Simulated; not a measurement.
One change: `[OH][Ta](=[S])([Cl])[Cl]` becomes `[CH3][Ta](=[S])([Cl])[Cl]`.

PBE0-D4/def2-TZVP geometries, multiplicity 1. Each molecule was computed in one conformer, which needn't be the lowest.

Elements past krypton have def2 core potentials.

```json
{"property": "ideal-gas entropy at 298 K and 1 bar (rigid rotor, harmonic PBE0-D4/def2-TZVP) / J/(mol·K)", "`[OH][Ta](=[S])([Cl])[Cl]`": "377"}
{"property": "HOMO energy (ωB97M-V/def2-TZVPP) / eV", "`[OH][Ta](=[S])([Cl])[Cl]`": "-10.07"}
{"property": "LUMO energy (B3LYP/def2-TZVPP) / eV", "`[OH][Ta](=[S])([Cl])[Cl]`": "-2.53"}
{"property": "HOMO energy (B3LYP/def2-TZVPP) / eV", "`[OH][Ta](=[S])([Cl])[Cl]`": "-7.75"}
{"property": "HOMO–LUMO gap (B3LYP/def2-TZVPP) / eV", "`[OH][Ta](=[S])([Cl])[Cl]`": "5.22"}
{"property": "size of the dipole moment (ωB97M-V/def2-TZVPP) / D", "`[OH][Ta](=[S])([Cl])[Cl]`": "2.37"}
```

What does the change do to each property? (Estimate.)

The program gave:
```
                                                                                  property  `[CH3][Ta](=[S])([Cl])[Cl]`  shift
ideal-gas entropy at 298 K and 1 bar (rigid rotor, harmonic PBE0-D4/def2-TZVP) / J/(mol·K)                          393     16
                                                     HOMO energy (ωB97M-V/def2-TZVPP) / eV                       -10.03   0.04
                                                       LUMO energy (B3LYP/def2-TZVPP) / eV                        -2.77  -0.24
                                                       HOMO energy (B3LYP/def2-TZVPP) / eV                        -7.70   0.05
                                                     HOMO–LUMO gap (B3LYP/def2-TZVPP) / eV                         4.93  -0.29
                                        size of the dipole moment (ωB97M-V/def2-TZVPP) / D                         2.21  -0.16
```

With PBE0 the HOMO rises by 0.06 eV and the LUMO falls by 0.21 eV, so the gap narrows by about 0.27 eV. PBE moves the HOMO by 0.03 eV and ωB97M-V by 0.04 eV. The zero-point energy changes by 56.5 kJ/mol with +6 modes. Dipoles are sizes alone; their direction can turn.

B3LYP here is the variant with VWN-RPA as its local correlation; programs differ in this.

Wall-clock times of runs on species here (6 to 8 atoms): PBE0-D4/def2-TZVPP single point (2 runs), 3 to 5.5 s each; B97M-V/def2-TZVPP single point (2 runs), 7.5 to 16 s each; wB97M-V/def2-TZVPP single point (2 runs), 11 to 20 s each; PBE0-D4/def2-TZVP relaxation (2 runs), 25 to 30 s each; PBE0-D4/def2-TZVP vibrational analysis (2 runs), 87 s to 2.9 min each. They ran on 4 threads of AMD EPYC 7B13 or Arm Neoverse V1. The hosts were shared, and the program was a development build.
